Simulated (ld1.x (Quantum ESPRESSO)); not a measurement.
PBE PAW dataset for Te, fully relativistic all-electron reference.

ld1.x (Quantum ESPRESSO) 7.5 input, shortened:

```
&input
   title='Te', zed=52., rel=2, dft='PBE', iswitch=3,
   config='[Kr] 4d10 5s2 5p4 5d-2', rel_dist='average'
 /
 &inputp
   pseudotype=3, lpaw=.true., tm=.true., lloc=-1, rcloc=1.55,
   nlcc=.true., rcore=1.00,
   which_augfun='GAUSS', rmatch_augfun=1.30
 /
6
5S  1  0   2.00   0.00  1.50  2.00  0.0
5S  1  0   0.00   1.25  1.50  2.00  0.0
5P  2  1   4.00   0.00  1.15  1.55  0.0
5P  2  1   0.00   0.05  1.15  1.55  0.0
5D  3  2  -2.00   0.30  1.60  2.00  0.0
5D  3  2  -2.00   2.10  1.60  2.00  0.0
 &test
   configts(1)='5s2 5p4'
 /
```

Open shells are filled in proportion to 2j + 1 (rel_dist='average').

(1) Does the generator finish with these settings?

Results:

(1) No. ld1.x (Quantum ESPRESSO) 7.5 stopped with "new_paw_hamiltonian: negative rho": the spherical valence density built from the smooth waves and the augmentation charge turned negative at some radius.

The run behind this lasted 0.15 s of wall time on one thread (processor not recorded).
